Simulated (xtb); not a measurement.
CN, charge +1, singlet, geometry from GFN2-xTB (a state made from the parent by changing its charge); GFN0-xTB run with xtb.

xtb was given this input:
```
$ xtb mol.xyz --gfn 0 --chrg 1 --etemp 5000 --json

# file mol.xyz
2

C     -0.00000000    -0.00000000    -0.59337256
N      0.00000000     0.00000000     0.50860505
```

It wrote (shortened):

```
   ID    Z sym.   atoms
    1    6 C      1
    2    7 N      2

           -------------------------------------------------
          |                Calculation Setup                |
           -------------------------------------------------

           -------------------------------------------------
          |                 G F N 0 - x T B                 |
           -------------------------------------------------

          ...................................................
          :                      SETUP                      :
          :.................................................:
          :  # basis functions                   8          :
          :  # atomic orbitals                   8          :
          :  # shells                            4          :
          :  # electrons                         8          :
          :  electronic temp.         5000.0000000     K    :
          :  accuracy                    1.0000000          :
          :  -> integral cutoff          0.2500000E+02      :
          :  -> integral neglect         0.1000000E-07      :
          ...................................................

         :::::::::::::::::::::::::::::::::::::::::::::::::::::
         ::                     SUMMARY                     ::
         :::::::::::::::::::::::::::::::::::::::::::::::::::::
         :: total energy              -3.011642993909 Eh    ::
         :: gradient norm              0.042275511801 Eh/a0 ::
         :: HOMO-LUMO gap              2.564034296323 eV    ::
         ::.................................................::
         :: H0 energy                 -4.682333415798 Eh    ::
         :: repulsion energy           0.126721552394 Eh    ::
         :: electrostat energy         1.555049814309 Eh    ::
         :: -> Gsolv                   0.000000000000 Eh    ::
         ::    -> Gsasa                0.000000000000 Eh    ::
         ::    -> Gshift               0.000000000000 Eh    ::
         :: dispersion energy         -0.000089330463 Eh    ::
         :: short-range corr.         -0.010991614351 Eh    ::
         :: add. restraining           0.000000000000 Eh    ::
         :: total charge               1.000000000000 e     ::
         :::::::::::::::::::::::::::::::::::::::::::::::::::::

           -------------------------------------------------
          |                Property Printout                |
           -------------------------------------------------

    * Orbital Energies and Occupations

         #    Occupation            Energy/Eh            Energy/eV
      -------------------------------------------------------------
         1        2.0000           -0.7641722             -20.7942
         2        1.9987           -0.5667184             -15.4212
         3        1.9319           -0.5040200             -13.7151
         4        1.9319           -0.5040200             -13.7151 (HOMO)
         5        0.1375           -0.4097935             -11.1510 (LUMO)
         6        0.0000           -0.2225185              -6.0550
         7        0.0000           -0.2225185              -6.0550
         8                          1.0778333              29.3293
      -------------------------------------------------------------
                  HL-Gap            0.0942265 Eh            2.5640 eV
             Fermi-level            0.0000000 Eh            0.0000 eV

     #   Z          covCN         q      C6AA      α(0)
     1   6 C        0.911     0.963    17.838     7.044
     2   7 N        0.911     0.037    20.234     6.511

 Mol. C6AA /au·bohr⁶  :         75.763084
 Mol. C8AA /au·bohr⁸  :       1914.338576
 Mol. α(0) /au        :         13.555224

Wiberg/Mayer (AO) data.
largest (>0.10) Wiberg bond orders for each atom

 ---------------------------------------------------------------------------
     #   Z sym  total        # sym  WBO       # sym  WBO       # sym  WBO
 ---------------------------------------------------------------------------
     1   6 C    3.197 --     2 N    3.197
     2   7 N    3.197 --     1 C    3.197
 ---------------------------------------------------------------------------

Topologies differ in total number of bonds
Writing topology from bond orders to xtbtopo.mol

 dipole moment from electron density (au)
     X       Y       Z
  -0.0000   0.0000  -0.6843  total (Debye):    1.739

           -------------------------------------------------
          | TOTAL ENERGY               -3.011642993909 Eh   |
          | GRADIENT NORM               0.042275511801 Eh/α |
          | HOMO-LUMO GAP               2.564034296323 eV   |
           -------------------------------------------------

normal termination of xtb
```
